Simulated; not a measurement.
Consider the ligand exchange at the Si–N bond: `FCN[SiH2]Cl` + `NC[SiH3]` → `[SiH3]CN[SiH2]Cl` + `NCF`.

Calculated with an electronic-structure code (gas phase, PBE0-D4/def2-TZVP geometries, no zero-point term in ΔE). CCSD(T)/CBS is the MP2 limit (def2-TZVPP, def2-QZVPP) plus CCSD(T) − MP2 in def2-TZVPP, frozen cores. DFT in def2-TZVPP. One conformer a species, not always the lowest.

```
       level  ΔE (kJ/mol)
      r2SCAN        -14.7
HF/CBS(def2)        -11.0
```

Problem. What does CCSD(T)/CBS give? (Best estimate.)

Solution. Computed: -13.9 kJ/mol. The listed levels differ from it by -0.8, 2.9 kJ/mol.

Largest T1 diagnostic among the species: 0.011.

CCSD(T)/CBS has its own doubt, a few kJ/mol and more with outer-core shells, so smaller differences from it don't rank the levels.

Wall-clock times of runs on species here: CCSD(T)/def2-TZVPP single point (4 runs), 13 s to 5.9 min each. They ran on 2 to 4 threads of Arm Neoverse V1 or Arm Neoverse V2. Shared hosts; development build.
